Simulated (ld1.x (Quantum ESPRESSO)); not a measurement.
What the settings do to the ultrasoft potential of Bk (Z = 97)

Base potential:

```json
{
  "Element": "Bk (Z = 97)",
  "Generator": "ld1.x (Quantum ESPRESSO) 7.5",
  "Type": "ultrasoft",
  "Functional": "PBEsol",
  "Relativity": "scalar-relativistic",
  "Frozen core": "[Xe] 4f14 5d10",
  "Valence charge": "19",
  "Reference configuration": "5f9 6s2 6p6 6d0 7s0 7p0 (charge +2)",
  "Partial waves": "6s (bound): rcut 2.40, rcutus 2.65 bohr; 7s (bound, empty): rcut 2.40, rcutus 2.65 bohr; 6p (bound): rcut 3.00, rcutus 3.30 bohr; 7p (bound, empty): rcut 3.00, rcutus 3.30 bohr; 6d (bound, empty): rcut 3.15, rcutus 3.95 bohr; 6d channel at 4.3 Ry: rcut 3.15, rcutus 3.95 bohr; 5f (bound): rcut 1.45, rcutus 1.60 bohr; 5f channel at 0.05 Ry: rcut 1.45, rcutus 1.60 bohr",
  "Local potential": "all-electron potential smoothed inside 2.45 bohr (lloc = -1)",
  "Core correction": "Bessel-smoothed model core inside 1.20 bohr",
  "Augmentation charge": "PSQ, inside the norm-conserving radii"
}
```

Cutoffs, loose and tight: the cutoffs (Ry, on a coarse ladder) from which the occupation-weighted sum of valence levels, in a spherical-Bessel basis at the reference potential, stays within 10 and 1 mRy of its value at 400 Ry. They do not see the model core or the augmentation charge, which bear on the density cutoff. Test errors are all-electron minus pseudo excitation energies from the reference, over the configurations 5f9 6s2 6p6 6d0 7s2 7p0; 5f9 6s2 6p6 6d0 7s1 7p0; 5f8 6s2 6p6 6d0 7s0 7p0; 5f9 6s2 6p6 6d0 7s1 7p1; 5f9 6s2 6p6 6d1 7s0 7p0; 5f8 6s2 6p6 6d1 7s1 7p0; 5f9 6s2 6p6 6d0 7s0 7p2. A dash means not determined; rows that change the core or the reference have their own tests.

```csv
change,outcome,"cutoff, loose","cutoff, tight",bound ghosts,largest test error (meV)
base,generated,70 Ry,110 Ry,none,test run stopped at test 1 of 7 (negative rho)
"waves 5f (bound): rcut 1.02, rcutus 1.08 bohr; 5f channel at 0.05 Ry: rcut 1.02, rcutus 1.08 bohr",generated,160 Ry,260 Ry,none,test run stopped at test 1 of 7 (negative rho)
"waves 5f (bound): rcut 1.12, rcutus 1.18 bohr; 5f channel at 0.05 Ry: rcut 1.12, rcutus 1.18 bohr",generated,140 Ry,230 Ry,none,test run stopped at test 1 of 7 (negative rho)
"waves 5f (bound): rcut 1.32, rcutus 1.40 bohr; 5f channel at 0.05 Ry: rcut 1.32, rcutus 1.40 bohr",generated,100 Ry,160 Ry,none,test run stopped at test 1 of 7 (negative rho)
"waves 5f (bound): rcut 1.45, rcutus 1.56 bohr; 5f channel at 0.05 Ry: rcut 1.45, rcutus 1.56 bohr",generated,80 Ry,120 Ry,none,test run stopped at test 1 of 7 (negative rho)
"waves 5f (bound): rcut 1.45, rcutus 1.68 bohr; 5f channel at 0.05 Ry: rcut 1.45, rcutus 1.68 bohr",generated,70 Ry,100 Ry,none,test run stopped at test 1 of 7 (negative rho)
"waves 5f (bound): rcut 1.45, rcutus 1.88 bohr; 5f channel at 0.05 Ry: rcut 1.45, rcutus 1.88 bohr",generated,45 Ry,70 Ry,none,test run stopped at test 1 of 7 (negative rho)
"waves 5f (bound): rcut 1.45, rcutus 2.10 bohr; 5f channel at 0.05 Ry: rcut 1.45, rcutus 2.10 bohr",generated,30 Ry,50 Ry,none,"test run stopped at test 2 of 7 (negative rho), 1 before it not solved"
"waves 5f (bound): rcut 1.45, rcutus 2.42 bohr; 5f channel at 0.05 Ry: rcut 1.45, rcutus 2.42 bohr",generated,25 Ry,35 Ry,none,test run stopped at test 1 of 7 (negative rho)
```

Problem. What comes out with this change to the base: waves 5f (bound): rcut 1.45, rcutus 2.26 bohr; 5f channel at 0.05 Ry: rcut 1.45, rcutus 2.26 bohr?

Solution. outcome: generated; cutoff, loose: 25 Ry; cutoff, tight: 45 Ry; bound ghosts: none; largest test error (meV): test run stopped at test 1 of 7 (negative rho).

Reading the sweep of the f radius (base included, trends over the rows without a ghost): The loose cutoff falls from 160 Ry at 1.08 to 25 Ry at 2.42 bohr. A larger radius leaves more room for a smooth pseudo-wave, so fewer plane waves are needed; a smaller one forces it to follow the all-electron wave where it bends sharply.

Cost: 10 timed runs behind this took 2.3 to 2.7 s of wall time each (median 2.5 s), on one thread (processor not recorded).
